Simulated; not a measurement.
The gradient vanishes at this geometry of C4H3Cl2 (charge +1) (point group C1).

```xyz
9

C      1.8487     0.0028    -0.1358
C     -1.5949    -0.5581     0.0934
Cl    -1.3323     2.1324    -0.2858
C     -0.7682     0.5162    -0.1887
C      0.5677     0.2303    -0.1862
Cl     2.6599    -0.4100     1.3012
H      2.4464     0.0673    -1.0575
H     -1.2128    -1.5771     0.0003
H     -2.6148    -0.4038     0.4591
```
Charge +1, spin multiplicity 1.

Problem. A frequency calculation with PBE-D3(BJ)/def2-TZVP, restricted follows. What does it show?

Solution. Minimum. Harmonic wavenumbers (cm⁻¹): 52, 84, 167, 245, 320, 476, 540, 553, 667, 768, 789, 939 (the lowest ones). The finite-difference Hessian keeps the D3 coordination weights fixed. The multiplicity was held at 1; other spin states were not compared, and one may lie lower.
